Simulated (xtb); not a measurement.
The aim was a calculation of H$_{4}$O$_{4}$Si, charge +1, doublet, geometry from GFN2-xTB (a state made from the parent by changing its charge; the spin is typed, not shown lowest) with GFN2-xTB with ALPB(water) (xtb).

Input for xtb:
```
$ xtb mol.xyz --gfn 2 --chrg 1 --uhf 1 --alpb water --json

# file mol.xyz
9

O     0.79612351    1.18702054   -0.75176812
Si    0.00000000    0.00000000   -0.00000000
O    -1.09252488    0.61684979    1.01679468
O    -0.78224479   -0.91629017   -1.07540277
O     1.07864617   -0.88758016
H     1.06717428    2.05293366   -0.43562356
H    -1.47782413    0.24794093    1.81596436
H    -1.21378610   -0.67784802   -1.90010810
H     1.62443595   -1.62302657    0.51976730
```

What the program printed (banner, timings and long lists left out):

```
########################################################################
[ERROR] Program stopped due to fatal error
-2- reading geometry input 'mol.xyz' failed
-1- Error: Could not parse coordinates from xyz file
 --> mol.xyz:7:31
  |
7 | O     1.07864617   -0.88758016
  |                               ^ expected real value
  |
########################################################################
```

Q: What went wrong, and how is it mended?

A: The z coordinate of atom 5 was lost. The program stops before any SCF cycle: `-1- Error: Could not parse coordinates from xyz file`. Mend: give three coordinates.
```diff
-O     1.07864617   -0.88758016
+O      1.07864617    -0.88758016     0.81037621
```
The mended run converges to -19.77142 Eh.
